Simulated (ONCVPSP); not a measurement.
# How hard is this Cr ONCV potential?

* Element: Cr (Z = 24)
* Generator: ONCVPSP 4.0.1
* Type: optimised norm-conserving Vanderbilt (ONCV)
* Functional: BLYP
* Relativity: scalar-relativistic
* Frozen core: [Ne]
* Valence charge: 14
* Reference configuration: 3s2 3p6 3d5 4s1
* Partial waves: 3s+4s: rc 1.70 bohr, ncon 4, nbas 7, qcut 9.3 1/bohr, 2 projectors; 3p: rc 0.95 bohr, ncon 4, nbas 8, qcut 8.8 1/bohr, 2 projectors, debl 1.3 Ha; 3d: rc 1.35 bohr, ncon 4, nbas 9, qcut 13.3 1/bohr, 2 projectors, debl 2.1 Ha
* Local potential: polynomial inside 0.60 bohr (lpopt 5, dvloc0 2 Ha)
* Core correction: Teter function, fcfact 5.5, rcfact 1.75

In the p channel the program set the typed energies aside and used -1.664, 0.250 Ha.

**Question.** For each optimised wave give the share of its norm inside rc, the residual kinetic energy above qcut (Ha) and the cutoffs (Ha) for errors of 10, 1, 0.1 and 0.01 mHa per electron.

**Answer.**

```
         wave  norm inside rc  residual KE  10 mHa  1 mHa  0.1 mHa  0.01 mHa
           3s           0.975      1.7e-08     9.3   21.8     28.0      32.9
           4s           0.059      7.0e-09     5.3   17.0     25.2      31.1
           3p           0.545      6.7e-04    19.0   27.6    183.4     229.7
p projector 2           0.049      9.1e-05    15.2   20.9     37.1     133.2
           3d           0.554      8.1e-06    46.2   57.8     67.4      81.2
d projector 2           0.081      8.1e-08    45.0   57.8     67.8      75.9
```

The occupied waves need 58 Ha and 183 Ha for 1 and 0.1 mHa. 2 of 4 tests not solved or not reliable.

The ONCVPSP run behind this took 4.6 s (wall time) on one thread (processor not recorded).
